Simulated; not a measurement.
Task: Spin polarisation of the 5f13 shell in neutral mendelevium. Start: [Rn] 5f(up 6.5, down 6.5) 7s2; electrons of 5f are moved from spin down to spin up, other shells keep equal spins. All-electron calculation, scalar-relativistic Kohn-Sham, PBE, spin-polarised, spherical densities, finite nucleus; Fermi nuclear charge, rms radius of each element as measured or else 0.836 A^(1/3) + 0.57 fm. Program: a radial shooting solver on a logarithmic mesh with Libxc functionals. Estimate the energy gained and the exchange splitting at a moment of 1 Bohr magnetons.

Result: At moment 1 the spin-polarisation energy is -0.144 eV and the 5f exchange splitting 0.575 eV, that is 0.575 eV per Bohr magneton; E = -I m^2/4 would give I = 0.575 eV.

Cost: of two timed runs behind this, the shorter needed 0.5 s of wall time and the longer 0.51 s, on one thread (processor not recorded).
